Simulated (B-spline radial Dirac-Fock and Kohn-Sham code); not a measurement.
## Bk⁷⁺: scattering cross sections and density moments

System: the Bk⁷⁺ ion, configuration [Rn] 5f4.

The run's input, task.json:

```json
{"items": [{
  "Z": 97,
  "q": 7,
  "cfg": [[1, 0, 2], [2, 0, 2], [2, 1, 6], [3, 0, 2], [3, 1, 6], [3, 2, 10], [4, 0, 2], [4, 1, 6], [4, 2, 10], [4, 3, 14], [5, 0, 2], [5, 1, 6], [5, 2, 10], [5, 3, 4], [6, 0, 2], [6, 1, 6]],
  "A": 247,
  "rrms": 5.8153,
  "do": ["scatter"],
  "s": [0.0, 0.05, 0.1, 0.15, 0.2, 0.25, 0.3, 0.35, 0.4, 0.45, 0.5, 0.6, 0.7, 0.8, 0.9, 1.0, 1.1, 1.2, 1.4, 1.6, 1.8, 2.0, 2.5, 3.0, 3.5, 4.0, 5.0, 6.0],
  "pz": [0, 0.1, 0.2, 0.3, 0.4, 0.5, 0.6, 0.8, 1.0, 1.2, 1.4, 1.6, 1.8, 2.0, 2.5, 3.0, 4.0, 5.0, 7.0, 10.0, 15.0, 20.0, 30.0, 40.0, 60.0, 100.0],
  "hv_scatter": [1000, 5000, 8047.8, 17479.3, 30000, 50000, 100000, 500000]
}]}
```

Run with: `python xray_run.py task.json out`

Level of theory: relativistic Hartree-Fock (Dirac-Fock) wave functions, averaged over the configuration; an atomic code on a B-spline grid.

* Sum of ⟨r⟩: 41.36 bohr
* Sum of ⟨r²⟩: 37.18 bohr²
* Sum of ⟨1/r⟩: 863.79 per bohr
* Langevin diamagnetic susceptibility: -29.4 × 10⁻⁶ cm³/mol
* Lamb shielding (α²/3)Σ⟨1/r⟩: 15330 ppm

Coherent scattering is the Thomson cross section weighted by f₀², without anomalous dispersion; incoherent scattering is Klein-Nishina weighted by S. The Lamb formula is the non-relativistic shielding expression. Electron correlation is left out.

```
hν (keV)  coherent (b)  incoherent (b)  incoherent per electron (b)
       1          5285          0.5540                      0.00616
       5          3800           7.130                       0.0792
  8.0478          2840           11.68                        0.130
 17.4793          1399           21.38                        0.238
      30         711.1           28.16                        0.313
      50         346.5           33.39                        0.371
     100         114.5           35.95                        0.399
     500         6.494           25.17                        0.280
```

Incoherent scattering overtakes coherent scattering between 100 and 500 keV.

Values without a named source are computed, but for edge energies of neutral atoms, which are taken from tables.
